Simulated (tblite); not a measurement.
A tight-binding relaxation on `[GaH2][C@@H]1[C@H]2C[C@@H]12`.

Computed with GFN2-xTB geometry optimisation, gas phase (tblite 0.8.0). Start geometry: from a force field or distance geometry. The command runs a driver script over a list of jobs; the input below is this job's line of settings and its coordinates in Å.

Command:
```bash
OMP_NUM_THREADS=1 python probes_run.py task.json out
```

Input:
```
{"job": {"kind": "relax", "xc": "GFN2-xTB", "basis": "xTB"}, "charge": 0, "multiplicity": 1}
Ga     2.239600     0.136400    -0.399000
C      0.365400     0.172300     0.059100
C     -0.767200    -0.865100    -0.009900
C     -2.010100     0.078400     0.154700
C     -0.837000     0.196300    -0.865800
H      3.345700     1.168200     0.297200
H      3.010500    -1.162700     0.261900
H      0.351200     0.738300     1.020800
H     -0.762000    -1.883000     0.015000
H     -2.103200     1.124200     0.067700
H     -1.904900    -0.021900     1.247900
H     -0.926800     0.317900    -1.875600
```

Output:
```
step      E/eV     max force
  0    -354.16899    2.610
  1    -354.53972    1.670
  2    -354.75764    1.625
  3    -354.89282    1.229
  4    -355.08744    1.517
  5    -355.41908    2.124
  6    -355.70540    1.938
  7    -356.19939    2.012
  8    -356.50531    2.101
  9    -356.97669    3.541
... (88 lines left out)
 98    -359.36735    0.016
 99    -359.36741    0.018
100    -359.36744    0.012
101    -359.36747    0.015
102    -359.36749    0.014
103    -359.36751    0.013
104    -359.36753    0.012
105    -359.36757    0.012
106    -359.36761    0.011
107    -359.36762    0.006
```

«max force» is the largest atomic force in eV/Å.

From which step on does the largest force stay under 0.1 eV/Å, and how much energy is left to gain from there?

From step 69 (0.086 eV/Å), 10.7 meV above the end.

In short: energy lowered by 119.9 kcal/mol over 107 steps; largest atomic force 0.006 eV/Å at the end.

Where do the atoms end?

0.790 Å rms from the input after alignment:
```
atom  x, y, z in Å
Ga1    2.2644   -0.0260   -0.0416
C2     0.3662    0.4127    0.4493
C3    -0.6268   -0.7144    0.3194
C4    -1.8461    0.1347    0.1526
C5    -0.6297    0.3770   -0.6824
H6     3.5435    0.6060    0.6433
H7     2.5634   -1.0727   -1.1921
H8     0.1644    1.1422    1.2436
H9    -0.4920   -1.7749    0.2256
H10   -2.7120   -0.3081   -0.3272
H11   -2.0970    0.8479    0.9309
H12   -0.4970    0.3749   -1.7474
```

The run took 0.41 s of wall time on one thread of an Intel Xeon Platinum 8488C (shared host).
Labels such as C1 count atoms from 1, the log's own numbers from 0.
